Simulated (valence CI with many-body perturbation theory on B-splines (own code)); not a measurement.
Values are calculated unless marked as measured or tabulated.
Pa51+: what each term of the Hamiltonian does

Level of theory: valence CI with perturbative core correlation (CI+MBPT): four valence electrons over a frozen Dirac-Fock core [Kr], a basis of 9 s, 9 p, 10 d, 8 f, 5 g, 3 h, 1 i functions for each j, with the one-electron correlation potential Σ1, the two-electron term Σ2, the three-electron term Σ3, Breit, model QED; selected CI, second order for the rest (own B-spline code, finite nucleus).

No measured spectrum was set against this ion. As an estimate, large intervals hold to a few tenths of a per cent, small ones and those within an open d or f shell to about a per cent. The list stops below the first excitations out of the core. Only levels of the ground parity were solved; by the run's estimate the other parity begins above the list, which can be wrong where configurations are misplaced.

Each rung adds one term. CI alone is the Dirac-Coulomb CI over the frozen core; QED comes last and gives the full result, which names the levels. Energies are above (4d3/2^4) J=0 on the same rung, in cm⁻¹.

Levels are named by their leading jj configuration (3d3/2^4 stands for four electrons in 3d with j = 3/2), which in mixed levels can hold well under half, so a name can repeat and another be missing. Letters in brackets count levels of one name in rising energy.

| Level | CI alone | + Σ1 | + Σ2 | + Σ3 | + Breit | Full |
| --- | --- | --- | --- | --- | --- | --- |
| (4d3/2^3 4d5/2) J=1 | 407336 | 408676 | 409647 | 410327 | 402614 | 403693 |
| (4d3/2^3 4d5/2) J=4 | 467724 | 469092 | 466869 | 466589 | 456366 | 457446 |
| (4d3/2^3 4d5/2) J=2 | 478321 | 479700 | 478219 | 478271 | 469386 | 470484 |
| (4d3/2^3 4d5/2) J=3 | 492616 | 493997 | 491395 | 491040 | 481981 | 483073 |
| (4d3/2^2 4d5/2^2) J=2 [a] | 852610 | 855270 | 856398 | 857039 | 841546 | 843688 |
| (4d3/2^2 4d5/2^2) J=0 [a] | 852504 | 855177 | 857736 | 857656 | 842679 | 844834 |
| (4d3/2^2 4d5/2^2) J=4 [a] | 872600 | 875300 | 874975 | 875362 | 857908 | 860071 |
| (4d3/2^2 4d5/2^2) J=3 [a] | 877647 | 880345 | 879870 | 879935 | 863444 | 865606 |
| (4d3/2^2 4d5/2^2) J=5 | 900426 | 903139 | 900584 | 900445 | 881768 | 883925 |
| (4d3/2^2 4d5/2^2) J=6 | 918686 | 921414 | 917526 | 917445 | 897135 | 899292 |
| (4d3/2^2 4d5/2^2) J=1 | 915470 | 918176 | 917642 | 917466 | 901499 | 903665 |
| (4d3/2^2 4d5/2^2) J=3 [b] | 929880 | 932578 | 930380 | 929943 | 912890 | 915042 |
| (4d3/2^2 4d5/2^2) J=4 [b] | 938550 | 941268 | 938676 | 937470 | 919193 | 921358 |
| (4d3/2^2 4d5/2^2) J=2 [b] | 941257 | 943964 | 942230 | 941847 | 924878 | 927042 |
| (4d3/2^2 4d5/2^2) J=2 [c] | 990856 | 993550 | 994203 | 993291 | 977445 | 979608 |
| (4d3/2^2 4d5/2^2) J=4 [c] | 1017000 | 1019720 | 1016080 | 1015060 | 997969 | 1000140 |
| (4d3/2^2 4d5/2^2) J=2 [d] | 1069840 | 1072570 | 1069660 | 1067760 | 1051880 | 1054060 |
| (4d3/2^2 4d5/2^2) J=0 [b] | 1138930 | 1141690 | 1140650 | 1138390 | 1123600 | 1125800 |
| (4d3/2 4d5/2^3) J=4 [a] | 1317180 | 1321200 | 1322910 | 1322730 | 1298190 | 1301430 |
| (4d3/2 4d5/2^3) J=3 [a] | 1319790 | 1323790 | 1326060 | 1325750 | 1302110 | 1305340 |
| (4d3/2 4d5/2^3) J=1 [a] | 1339550 | 1343540 | 1346700 | 1345970 | 1323180 | 1326410 |
| (4d3/2 4d5/2^3) J=5 | 1355580 | 1359620 | 1359050 | 1358540 | 1332320 | 1335560 |
| (4d3/2 4d5/2^3) J=6 | 1361930 | 1365990 | 1364250 | 1363920 | 1336460 | 1339700 |
| (4d3/2 4d5/2^3) J=2 | 1382740 | 1386770 | 1388240 | 1387720 | 1363770 | 1367010 |
| (4d3/2 4d5/2^3) J=3 [b] | 1394370 | 1398400 | 1398500 | 1397080 | 1372440 | 1375670 |
| (4d3/2 4d5/2^3) J=0 | 1424450 | 1428460 | 1427870 | 1424530 | 1400780 | 1404010 |
| (4d3/2 4d5/2^3) J=1 [b] | 1451360 | 1455390 | 1455650 | 1454100 | 1431630 | 1434870 |
| (4d3/2 4d5/2^3) J=3 [c] | 1455550 | 1459590 | 1459120 | 1457450 | 1433550 | 1436790 |
| (4d3/2 4d5/2^3) J=4 [b] | 1460200 | 1464230 | 1463860 | 1462120 | 1437320 | 1440560 |

How does the ionisation energy move along the ladder, and which term matters most?

CI alone 2966.1, + Σ1 2969.2, + Σ2 2971.9, + Σ3 2971.9, + Breit 2969.2, + QED 2969.4 eV. The largest step is Σ1, 3.0 eV. NIST lists 2968 ± 4 eV (theoretical).

Time and hardware: the run behind this needed 3.3 min of wall time on one thread of Intel Xeon Platinum 8259CL (Skylake/Cascade Lake). The host was shared, so the time is rough.
